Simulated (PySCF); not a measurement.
Molecule: SMILES [F][Ti]([F])([F])[F], F$_{4}$Ti.

Mapped SMILES: `[F:1][Ti:2]([F:3])([F:4])[F:5]`.

Geometry PBE0-D3(BJ)/def2-SVP throughout; GIAO in PySCF 2.14.0 with density-fitted response routines, gas phase, one conformer, non-relativistic; equivalent atoms averaged; basis pcSseg-2.

(1) How do the absolute shieldings σ depend on the functional? (ppm; last column core-seconds on shared hosts with different chips, so compare them loosely)

(2) Which nucleus moves most, in ppm?

## Answers

(1) 
```
functional                    kind  F1/F3/F4/F5     Ti2  core-s
        HF            Hartree–Fock         16.9   506.2      15
       LDA                     LDA       -185.4  -101.1      23
       PBE                     GGA       -168.0   -70.9      23
      BLYP                     GGA       -173.6   -78.1      29
      BP86                     GGA       -170.5   -75.0      26
      OPBE                     GGA       -157.3   -74.2      24
       KT2                     GGA       -167.7   -50.3      25
       KT3                     GGA       -162.0   -59.3      24
     B97-D                     GGA       -173.8   -97.5      24
     B3LYP           global hybrid       -153.1    16.4      19
      PBE0           global hybrid       -139.4    50.9      22
  mPW1PW91           global hybrid       -143.0    45.3      21
      WP04           global hybrid       -196.2   -92.8      29
     B97-2           global hybrid       -145.9    19.2      28
 BHandHLYP           global hybrid       -101.4   193.8      29
 CAM-B3LYP  range-separated hybrid       -128.6    57.9      38
   wB97X-D  range-separated hybrid       -131.4    51.3      38
   LC-wPBE  range-separated hybrid       -100.2    60.6      49
```

(2) Ti2 (Ti bonded to 4 F): from -101.1 ppm with LDA to 506.2 ppm with HF. The smallest spread is 213.1 ppm, at F1/F3/F4/F5.

Hardware used for the timed runs behind this: one thread of Arm Neoverse V1 (where recorded). Some machines were shared with other jobs.
